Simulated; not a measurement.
`[SiH3][S][GeH3]` + `CS[SiH3]` → `CS[SiH2][GeH3]` + `[SiH3]S`  (formal exchange of groups at a Ge–S bond)

Isolated molecules relaxed with PBE0-D4/def2-TZVP; ΔE leaves out vibrations. CCSD(T)/CBS is the MP2 limit (def2-TZVPP, def2-QZVPP) plus CCSD(T) − MP2 in def2-TZVPP, frozen cores. Functionals use def2-TZVPP. For Ge outer-core shells are correlated without core-valence functions, which leaves a few kJ/mol of doubt a bond. Scalar relativity is left out up to krypton. One conformer a species, not always the lowest.

`[SiH3][S][GeH3]`:

Cartesian coordinates in Å:
```
Si -0.696 -1.198 0.878
S -1.322 0.171 -0.630
Ge 0.618 1.223 -0.928
H 0.403 -2.070 0.385
H -1.881 -2.023 1.215
H -0.217 -0.481 2.088
H 0.358 2.269 -2.017
H 1.688 0.215 -1.377
H 1.050 1.893 0.386
```

`CS[SiH3]`:

Cartesian coordinates in Å:
```
C -0.462 0.943 -1.104
S 1.156 0.475 -0.425
Si 0.513 -0.901 1.061
H -0.975 0.080 -1.527
H -0.273 1.665 -1.898
H -1.086 1.411 -0.343
H 1.740 -1.396 1.731
H -0.233 -2.035 0.454
H -0.381 -0.241 2.051
```

`CS[SiH2][GeH3]`:

Cartesian coordinates in Å:
```
C -0.969 -0.143 1.883
S 0.674 0.615 1.733
Si 1.311 -0.257 -0.103
Ge -0.042 0.428 -1.940
H -1.620 0.152 1.060
H -1.397 0.220 2.817
H -0.896 -1.230 1.927
H 1.296 -1.745 -0.006
H 2.709 0.208 -0.297
H 0.085 1.944 -2.161
H -1.524 0.105 -1.678
H 0.374 -0.297 -3.233
```

`[SiH3]S`:

```xyz
6

Si   -0.462   -0.198   -0.163
S     1.413    0.815   -0.334
H    -0.284   -1.608    0.265
H    -1.044   -0.152   -1.525
H    -1.365    0.484    0.798
H     1.742    0.659    0.959
```

Question: Is it downhill or uphill in electronic energy at CCSD(T)/CBS, and by how much? (An estimate is asked.)

Answer: Computed: Uphill: ΔE = +0.33 eV.

Question: What do these levels give: B2PLYP, BLYP, r2SCAN0, LC-ωPBE, HF/def2-SVP, CCSD/def2-SVP, SCS-MP2/def2-TZVPP, HF/def2-QZVPP, MP2/def2-QZVPP, SCS-MP2/def2-QZVPP, MP2/CBS(def2), CCSD/CBS(def2)? (Estimate.)

Answer: the program gave: B2PLYP 0.35, BLYP 0.29, r2SCAN0 0.33, LC-ωPBE 0.31, HF/def2-SVP 0.45, CCSD/def2-SVP 0.34, SCS-MP2/def2-TZVPP 0.41, HF/def2-QZVPP 0.47, MP2/def2-QZVPP 0.40, SCS-MP2/def2-QZVPP 0.41, MP2/CBS(def2) 0.39, CCSD/CBS(def2) 0.33 eV.

Question: What do rigid-rotor, harmonic-oscillator terms from PBE0-D4/def2-TZVP frequencies (298.15 K, 1 bar) make of the CCSD(T)/CBS value? (Estimate.)

Answer: Computed: ΔZPE = -0.02 eV, ΔH = +0.32 eV, ΔS = -4 J/(mol·K), ΔG = +0.33 eV. Modes under 50 cm⁻¹ make the entropy rough.

Largest T1 diagnostic among the species: 0.012.

From PBE to PBE0 (25 % exact exchange), in def2-TZVPP and without D4, ΔE moves by +0.04 eV. In def2-TZVPP, CCSD(T) changes the Hartree–Fock value by −0.14 eV (the triples alone add −0.00 eV) and MP2 changes it by −0.07 eV. Leaving LDA and LC-ωPBE aside and taking each functional with its dispersion term where it has one, the values, not all of them listed here, spread over 0.13 eV, from PBE-D4 to BHLYP-D4. LDA lies −0.04 eV from PBE without D4.

Wall-clock times of runs on species here (6 to 12 atoms): LC-wPBE/def2-TZVPP single point (2 runs), 1.2 to 1.9 s each on 4 threads; CCSD(T)/def2-SVP single point (4 runs), 0.45 to 3.9 s each on 2 to 4 threads; BHLYP-D4/def2-TZVPP single point (4 runs), 1.2 to 3.8 s each on 2 to 4 threads; MP2/def2-QZVPP single point (4 runs), 5.5 to 23 s each on 2 to 4 threads; PBE0-D4/def2-TZVP relaxation (4 runs), 6.5 to 23 s each on 2 to 4 threads; PBE0-D4/def2-TZVP vibrational analysis (4 runs), 28 s to 2.2 min each on 2 to 4 threads. They ran on Arm Neoverse V2 or Intel Xeon 6975P-C (where recorded). Some hosts were shared with other jobs. The program was a development build.
